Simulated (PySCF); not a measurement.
C₂H₁₀Al₂, neutral, multiplicity 1. Atoms are numbered in the order given.

```xyz
14

Al     0.0000    -1.2783    -0.1123
Al     0.0000     1.2783    -0.1123
C     -1.6742     0.0000     0.1995
H     -2.2024    -0.8538    -0.2660
H     -2.2024     0.8538    -0.2660
H     -1.9290     0.0000     1.2701
H      0.0000    -1.7771    -1.6171
H      0.0000    -2.2443     1.1413
C      1.6742     0.0000     0.1995
H      2.2024     0.8538    -0.2660
H      2.2024    -0.8538    -0.2660
H      1.9290     0.0000     1.2701
H      0.0000     1.7771    -1.6171
H      0.0000     2.2443     1.1413
```

Coordinates come from a ωB97X-D3(BJ)/def2-SVP optimisation. The isomer is the one that the SMILES or the coordinates give; other isomers of the formula were not compared.

Method: PBE0/pcSseg-1 in PySCF.

GIAO shieldings, no solvent; atoms listed in one row are averaged. δ = σ(ref) − σ: ¹³C against TMS (σ = 186.3 ppm); ¹H against TMS (σ = 31.56 ppm), references at their B3LYP-D3(BJ)/def2-TZVP geometries, non-relativistic.

Problem. Estimate the chemical shifts. (An estimate is asked for; the answer gives what the named calculation found.)

Solution. 
| nucleus | atoms | count | δ (ppm) |
|---|---|---|---|
| ¹³C | C3, C9 | 2 | -11.1 |
| ¹H | H7, H8, H13, H14 | 4 | 4.29 |
| ¹H | H10, H5, H11, H4 | 4 | 0.96 |
| ¹H | H6, H12 | 2 | 0.60 |
